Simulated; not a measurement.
Two isomers of CH6GeOSi: A = `[CH3][Ge][O][SiH3]`, B = `[GeH3][SiH]1CO1`.

Computed with an electronic-structure code on PBE0-D4/def2-TZVP structures; ΔE is electronic, products minus reactants. CBS: MP2 limit from def2 TZ/QZ plus the TZ coupled-cluster correction, frozen cores. DFT in def2-TZVPP. B3LYP here is the variant with VWN-RPA as its local correlation; programs differ in this. For Ge outer-core shells are correlated without core-valence functions, which leaves a few kJ/mol of doubt a bond. Scalar relativity is left out up to krypton. One conformer a species, not always the lowest.

(1) Which is lower in electronic energy at CCSD(T)/CBS, and by how much? (An estimate is asked.)

(2) Give E(B) − E(A) in kcal/mol with PBE0-D4, B3LYP-D4, MP2/def2-TZVPP, ωB97M-V, r2SCAN-D4, B2PLYP, CCSD/def2-TZVPP. (Best estimate.)

Largest T1 diagnostic: 0.014.

Results:

(1) The calculation gave: A, by 47.0 kcal/mol.

(2) The calculation gave: PBE0-D4 41.0, B3LYP-D4 49.0, MP2/def2-TZVPP 45.8, ωB97M-V 47.1, r2SCAN-D4 41.4, B2PLYP 48.2, CCSD/def2-TZVPP 46.5. None reverses the order clearly.

In def2-TZVPP, CCSD(T) changes the Hartree–Fock value by −9.7 kcal/mol (the triples alone add −1.4 kcal/mol) and MP2 changes it by −8.9 kcal/mol. From PBE to PBE0 (25 % exact exchange), in def2-TZVPP and without D4, E(B) − E(A) moves by +1.1 kcal/mol.

Wall-clock times of runs on species here (10 atoms): PBE0-D4/def2-TZVPP single point (2 runs), 2.4 to 6.5 s each on 2 to 4 threads; PBE0-D4/def2-TZVP vibrational analysis, 7.9 min on 2 threads. The processor was Intel Xeon at 2.6 GHz (where recorded). Some hosts were shared, and the program was a development build.
